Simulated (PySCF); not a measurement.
**Two-component Hartree-Fock for Md⁷⁰⁺ (mendelevium, charge +70)**

Start: [Ar] 3d10 4s2 4p1; 4p3/2 filled at m_j = +3/2. Calculated with PySCF 2.14 in an even-tempered Gaussian basis (15 s from 14 bohr⁻², ratio 2.8; 14 p from 19 bohr⁻², ratio 2.8; 8 d from 33 bohr⁻², ratio 2.8; 4 f from 74 bohr⁻², ratio 3): generalised Hartree-Fock with the X2C-1e Hamiltonian and a Gaussian nucleus; one run each with spin-orbit coupling (SO) screened by Boettger's factors, then bare. This is a chosen level, not necessarily the ground level.

```tsv
spinor shell	electrons	ε, screened SO (eV)	ε, bare SO (eV)	weight of nominal j (bare SO)	rms radius, bare SO (bohr)
1s1/2	2	-151177.1	-151170.0	1.000	0.0131
2s1/2	2	-33264.0	-33261.7	1.000	0.0533
2p1/2	2	-32334.9	-32470.5	1.000	0.0440
2p3/2	4	-26159.3	-26130.8	1.000	0.0550
3s1/2	2	-11940.2	-11939.6	1.000	0.135
3p1/2	2	-11530.2	-11562.8	1.000	0.127
3p3/2	4	-9996.3	-9989.1	1.000	0.147
3d3/2	4	-9404.0	-9425.0	1.000	0.125
3d5/2	6	-9106.4	-9094.0	1.000	0.131
4s1/2	2	-5810.0	-5809.9	1.000	0.280
4p3/2	1	-5143.3	-5140.7	1.000	0.285
```

| quantity | screened SO | bare SO |
| --- | --- | --- |
| E (hartree) | -31185.40504 | -31193.38143 |
| M_J | 3/2 | 3/2 |
| ⟨J²⟩ | 3.750 | 3.750 |
| ⟨L²⟩ | 2.255 | 2.270 |
| ⟨S²⟩ | 1.005 | 1.020 |

Each row is a mean over spinors that exchange with the open shell spreads, by up to 19.775 eV (4s1/2).

Breit and QED terms are absent; they matter most for the inner s and p1/2 levels.

Densities and radii are taken from the X2C orbitals without a picture-change correction, which distorts them close to the nucleus.
